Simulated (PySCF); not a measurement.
Precursor series Zn N(CH3)2-SH. Isolated molecules, 0 K electronic values unless said otherwise. One relaxed conformer stands for each flexible species; it need not be the lowest.

Quantity: redistribution energy (mixed species minus the weighted end members), in eV.

Level 1: B3LYP/3-21G // PBE-D3(BJ)/def2-SVP (PySCF)
Level 2: B3LYP/6-31G* (LANL2DZ on Zn) // PBE-D3(BJ)/def2-SVP (PySCF)
Level 3: PBE/6-31G* (LANL2DZ on Zn) // PBE-D3(BJ)/def2-SVP (PySCF)
Level 4: HF/3-21G // PBE-D3(BJ)/def2-SVP (PySCF)

| species | level 2 | level 3 | level 4 |
|---|---|---|---|
| 1 of 2 N(CH3)2 replaced by SH: [Zn(N(CH3)2)(SH)] | -0.011 | -0.014 | -0.018 |

### Question
What does level 1 give for each?

### Answer

- 1 of 2 N(CH3)2 replaced by SH: [Zn(N(CH3)2)(SH)]: -0.010
